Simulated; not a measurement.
Dy13+, 53 electrons, occupied as [Kr] 4d10 4f6 5s1. Method: Dirac Kohn-Sham, LDA (Slater exchange, Perdew-Wang correlation), spin-unpolarised, spherical densities, finite nucleus; open shells are shared between the two j in proportion to 2j + 1; Fermi nuclear charge, rms radius 5.2218 fm; computed with a radial shooting solver on a logarithmic mesh with Libxc functionals.

Unscreened Slater integrals over Kohn-Sham orbitals (hartree). Large and small components are both included. Empty in this configuration: 5p1/2.

integral            value
F0(4f7/2,4f7/2)    1.3968
F2(4f7/2,4f7/2)   0.69972
F4(4f7/2,4f7/2)   0.44682
F6(4f7/2,4f7/2)   0.32377
F0(4f7/2,4f5/2)    1.4017
F2(4f7/2,4f5/2)   0.70181
F4(4f7/2,4f5/2)   0.44809
G2(4f7/2,4f5/2)   0.69977
G4(4f7/2,4f5/2)   0.44685
G6(4f7/2,4f5/2)   0.32379
F0(4f7/2,5s1/2)   0.96653
G3(4f7/2,5s1/2)   0.14907
F0(4f7/2,4d5/2)    1.4479
F2(4f7/2,4d5/2)   0.71943
F4(4f7/2,4d5/2)   0.46568
G1(4f7/2,4d5/2)   0.83488
G3(4f7/2,4d5/2)   0.53679
G5(4f7/2,4d5/2)   0.38312
F0(4f7/2,5p1/2)   0.93128
G4(4f7/2,5p1/2)   0.12164
F0(4f5/2,4f5/2)    1.4067
F2(4f5/2,4f5/2)   0.70398
F4(4f5/2,4f5/2)   0.44941
F0(4f5/2,5s1/2)   0.96796
G3(4f5/2,5s1/2)   0.14726
F0(4f5/2,4d5/2)    1.4532
F2(4f5/2,4d5/2)   0.72141
F4(4f5/2,4d5/2)   0.46677
G1(4f5/2,4d5/2)   0.83481
G3(4f5/2,4d5/2)   0.53692
G5(4f5/2,4d5/2)   0.38325
F0(4f5/2,5p1/2)   0.93260
G2(4f5/2,5p1/2)   0.14106
F0(5s1/2,5s1/2)   0.82113
F0(5s1/2,4d5/2)   0.98575
G2(5s1/2,4d5/2)   0.11692
F0(5s1/2,5p1/2)   0.80081
G1(5s1/2,5p1/2)   0.55596
F0(4d5/2,4d5/2)    1.5171
F2(4d5/2,4d5/2)   0.77389
F4(4d5/2,4d5/2)   0.51978
F0(4d5/2,5p1/2)   0.94877
G3(4d5/2,5p1/2)  0.097922
F0(5p1/2,5p1/2)   0.78241

Cost: the calculation behind this needed 0.13 s on one thread (processor not recorded).
